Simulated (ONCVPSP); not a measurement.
# B (Z = 5) ONCV: all-electron and pseudo phase curves

boron, optimised norm-conserving Vanderbilt (ONCV), made with ONCVPSP 4.0.1 (LDA (Perdew-Wang 92), scalar-relativistic). Core [He], reference 2s2 (charge +1). Waves: 2s: rc 1.10 bohr, ncon 4, nbas 7, qcut 5.9 1/bohr, 1 projector; p scattering state at 0.18 Ha: rc 1.00 bohr, ncon 4, nbas 7, qcut 8.7 1/bohr, 3 projectors, debl 0.9 Ha; d scattering state at 0.13 Ha: rc 0.95 bohr, ncon 5, nbas 8, qcut 9.6 1/bohr, 1 projector. Local part: polynomial inside 0.75 bohr (lpopt 4, dvloc0 4 Ha). Core correction: Teter function, fcfact 5.25, rcfact 1.75.

In the p channel the program set the typed energies aside and used 0.050, 0.950, 1.850 Ha.

The phase is arctan(r·R′/R) of the radial function R(r), unwrapped; energies in Ha, scanned from -2 to 5 Ha. A pole is an energy at which the radial function vanishes at the test radius. The pseudo phase is shifted by a multiple of π to meet the all-electron one at the reference energy, and phase errors are pseudo minus all-electron; the curves can meet again beyond the range given. Levels narrower than the energy grid can be missing from the lists of poles.

Q: For each channel, where are the poles, and over which energies does the pseudopotential scatter like the atom?

A:

```csv
channel,radius (bohr),reference energy (Ha),"poles, all-electron","poles, pseudo",unbroken range about the reference energy with phases within 0.05 rad,phase error 1 Ha above the reference energy (rad)
s,1.12,-0.71,none,3.63,below 1.9,-0.015
p,1.01,0.05,4.24,4.24,the whole range,+0.000
d,0.96,0.13,none,none,the whole range,+0.000
```

Note: no bound ghost flagged; GHOST(+) flagged for p at 39.0 eV.

Phases in the d channel:

```json
{"E (Ha)": "-1.98", "all-electron": "1.048", "pseudo": "1.048"}
{"E (Ha)": "-1.80", "all-electron": "1.035", "pseudo": "1.035"}
{"E (Ha)": "-1.62", "all-electron": "1.021", "pseudo": "1.021"}
{"E (Ha)": "-1.44", "all-electron": "1.006", "pseudo": "1.006"}
{"E (Ha)": "-1.26", "all-electron": "0.990", "pseudo": "0.990"}
{"E (Ha)": "-1.08", "all-electron": "0.972", "pseudo": "0.972"}
{"E (Ha)": "-0.90", "all-electron": "0.954", "pseudo": "0.954"}
{"E (Ha)": "-0.72", "all-electron": "0.934", "pseudo": "0.934"}
{"E (Ha)": "-0.54", "all-electron": "0.913", "pseudo": "0.913"}
{"E (Ha)": "-0.36", "all-electron": "0.890", "pseudo": "0.890"}
{"E (Ha)": "-0.18", "all-electron": "0.866", "pseudo": "0.866"}
{"E (Ha)": "0.00", "all-electron": "0.840", "pseudo": "0.840"}
{"E (Ha)": "0.18", "all-electron": "0.811", "pseudo": "0.811"}
{"E (Ha)": "0.36", "all-electron": "0.781", "pseudo": "0.781"}
{"E (Ha)": "0.54", "all-electron": "0.748", "pseudo": "0.748"}
{"E (Ha)": "0.72", "all-electron": "0.712", "pseudo": "0.712"}
{"E (Ha)": "0.90", "all-electron": "0.672", "pseudo": "0.672"}
{"E (Ha)": "1.08", "all-electron": "0.630", "pseudo": "0.630"}
{"E (Ha)": "1.26", "all-electron": "0.584", "pseudo": "0.584"}
{"E (Ha)": "1.44", "all-electron": "0.534", "pseudo": "0.534"}
{"E (Ha)": "1.62", "all-electron": "0.479", "pseudo": "0.479"}
{"E (Ha)": "1.80", "all-electron": "0.421", "pseudo": "0.421"}
{"E (Ha)": "1.98", "all-electron": "0.357", "pseudo": "0.358"}
{"E (Ha)": "2.16", "all-electron": "0.290", "pseudo": "0.290"}
{"E (Ha)": "2.34", "all-electron": "0.218", "pseudo": "0.218"}
{"E (Ha)": "2.52", "all-electron": "0.142", "pseudo": "0.142"}
{"E (Ha)": "2.70", "all-electron": "0.062", "pseudo": "0.063"}
{"E (Ha)": "2.88", "all-electron": "-0.020", "pseudo": "-0.019"}
{"E (Ha)": "3.06", "all-electron": "-0.103", "pseudo": "-0.103"}
{"E (Ha)": "3.24", "all-electron": "-0.188", "pseudo": "-0.187"}
{"E (Ha)": "3.42", "all-electron": "-0.271", "pseudo": "-0.270"}
{"E (Ha)": "3.60", "all-electron": "-0.353", "pseudo": "-0.352"}
{"E (Ha)": "3.78", "all-electron": "-0.432", "pseudo": "-0.431"}
{"E (Ha)": "3.96", "all-electron": "-0.508", "pseudo": "-0.506"}
{"E (Ha)": "4.14", "all-electron": "-0.579", "pseudo": "-0.578"}
{"E (Ha)": "4.32", "all-electron": "-0.646", "pseudo": "-0.645"}
{"E (Ha)": "4.50", "all-electron": "-0.709", "pseudo": "-0.708"}
{"E (Ha)": "4.68", "all-electron": "-0.767", "pseudo": "-0.766"}
{"E (Ha)": "4.86", "all-electron": "-0.821", "pseudo": "-0.820"}
```

Run time: the ONCVPSP run behind this took 5 s of wall time on one thread (processor not recorded).
